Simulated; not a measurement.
Reactions of CH$_{7}$FSi$_{2}$ (`F[SiH2]C[SiH3]`).

Isolated molecules relaxed with PBE0-D4/def2-TZVP; ΔE leaves out vibrations. CCSD(T)/CBS is the MP2 limit (def2-TZVPP, def2-QZVPP) plus CCSD(T) − MP2 in def2-TZVPP, frozen cores. This one scheme is used for every species. Functionals use def2-TZVPP. B3LYP here is the variant with VWN-RPA as its local correlation; programs differ in this. No spin–orbit coupling; open shells (•) take unrestricted orbitals. For Ga, Ge, Se outer-core shells are correlated without core-valence functions, which leaves a few kJ/mol of doubt a bond. Scalar relativity is left out up to krypton. Each species was taken in one conformer, which may not be the lowest.

```csv
reaction,B3LYP-D4 (eV),r2SCAN-D4 (eV),B2PLYP (eV),CCSD(T)/CBS(def2) (eV)
`F[SiH2]C[SiH3]` + `[CH3][AlH][SiH3]` → `[SiH3][CH2][AlH][SiH3]` + `C[SiH2]F`,-0.05,-0.06,-0.06,-0.07
`F[SiH2]C[SiH3]` + `[OH][Ga]([OH])[F]` → `[OH][Ga]([F])[O][SiH3]` + `C[SiH2]F`,-1.03,-0.98,-1.06,-1.00
`F[SiH2]C[SiH3]` + `[SiH3][NH][GeH3]` → `[SiH3][N]([SiH3])[GeH3]` + `C[SiH2]F`,-0.60,-0.58,-0.59,-0.61
`F[SiH2]C[SiH3]` + `NB(N)O` → `NB(N)O[SiH3]` + `C[SiH2]F`,-1.01,-0.97,-1.03,-0.97
`F[SiH2]C[SiH3]` + H₂Se → `[SiH3]C[SiH2][SeH]` + H–F,0.78,0.77,0.85,0.69
`F[SiH2]C[SiH3]` + `OBO` → `OB(O)[SiH2]F` + `C[SiH3]`,0.40,0.41,0.42,0.46
`F[SiH2]C[SiH3]` + `NCCO` → `OCCN[SiH3]` + `C[SiH2]F`,-0.49,-0.45,-0.49,-0.44
`F[SiH2]C[SiH3]` + `[OH][Al]([SH])[SH]` → `[SiH3][O][Al]([SH])[SH]` + `C[SiH2]F`,-1.17,-1.11,-1.19,-1.12
`F[SiH2]C[SiH3]` + `[OH]`• → `F[SiH2]C[SiH2]`• + H₂O,-1.14,-1.21,-1.17,-1.23
`F[SiH2]C[SiH3]` + `[AlH2][N]([SiH3])[SiH3]` → `F[SiH2]N([SiH3])[SiH3]` + `[AlH2][CH2][SiH3]`,0.29,0.30,0.30,0.29
```

Largest T1 diagnostic: 0.014, for `[OH][Ga]([OH])[F]`.

Wall times of runs on species here (2 to 14 atoms): PBE0-D4/def2-TZVPP single point (26 runs), 0.15 to 7.5 s each; B3LYP-D4/def2-TZVPP single point (26 runs), 0.25 to 14 s each; PBE0-D4/def2-TZVP relaxation (26 runs), 0.76 s to 2.8 min each; PBE0-D4/def2-TZVP vibrational analysis (23 runs), 0.8 s to 4.9 min each. They ran on 2 to 4 threads of various AMD EPYC, Arm Neoverse and Intel Xeon processors (where recorded). Some hosts were shared, and the program was a development build.
